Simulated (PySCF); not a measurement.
Level of theory: TPSSh-D3(BJ)/def2-TZVP // BP86-D3(BJ)/def2-SVP in PySCF. Isolated molecules, 0 K electronic values unless said otherwise. One relaxed conformer stands for a flexible species; it need not be the lowest. 

Reference species: [Ti(CH3)2(SH)2] (neutral, multiplicity 1).

```yaml
coordination_number: 4
HOMO–LUMO gap: 4.18 eV
HOMO: -7.02 eV
charge on the central atom (meta-Löwdin): 1.16 e
```

Changed species: [Ti(CH3)4] (0 of 4 CH3 replaced by SH; the reference has 2 of 4 CH3 replaced by SH).

Task: What does the change do to the coordination number, HOMO–LUMO gap, HOMO and charge on the central atom (meta-Löwdin)?

Result: the coordination number is nearly the same; the HOMO–LUMO gap rises by 0.59 eV, to 4.77 eV; the HOMO goes up by 0.24 eV, to -6.78 eV; the charge on the central atom (meta-Löwdin) increases by 0.14 e, to 1.30 e.
